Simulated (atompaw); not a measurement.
**Pseudopotential generation for Po (Z = 84): PAW (atompaw), PBE, scalar-relativistic.**

atompaw 4.2.0.5 input, output lines left out:

```
Po 84
GGA-PBE scalarrelativistic loggrid 2001 logderivrange -4 5 226
6 6 5 4 0 0
6 1 4
0 0 0
c
c
c
c
c
v
c
c
c
c
v
c
c
v
c
2
3.28 2.62 2.86 3.10
y
-0.85
n
y
0.15
n
y
1.75
n
custom polynom vanderbiltortho gaussian
bessel
3.28
3.28
3.28
3.28
3.28
2.30
```

All-electron outer shells of the reference configuration (PBE, scalar-relativistic, ld1.x):

```tsv
shell	level (eV)	outermost node (bohr)	outermost maximum (bohr)
5s	-171.91	0.43	0.76
5p	-106.19	0.47	0.83
5d	-33.23	0.50	0.99
6s	-16.91	0.96	1.79
6p	-5.62	1.11	2.30
```

Question: Does the generator finish with these settings?

Answer: Yes, a potential is produced.

Question: Estimate the cutoffs (Ry, on a coarse ladder) from which the occupation-weighted sum of valence levels, in a spherical-Bessel basis at the reference potential, stays within 10 and 1 mRy of its value at 400 Ry.

Answer: 8 Ry and 15 Ry.

Question: Does the potential have ghost states?

Answer: No extra level below or beside the all-electron valence levels (s, p, d, f tested).

Question: Is the overlap operator S = 1 + Σ q|β⟩⟨β| positive definite (Bessel basis up to 400 Ry)?

Answer: Yes: its lowest eigenvalue is 0.44 (s channel).

Question: Which valence shell sets the plane-wave cutoff?

Answer: 5d: its level needs 8 Ry to come within 1 mRy, against 6 Ry for 6s.

Timing: the atompaw run behind this took 6.9 s on one thread (processor not recorded).
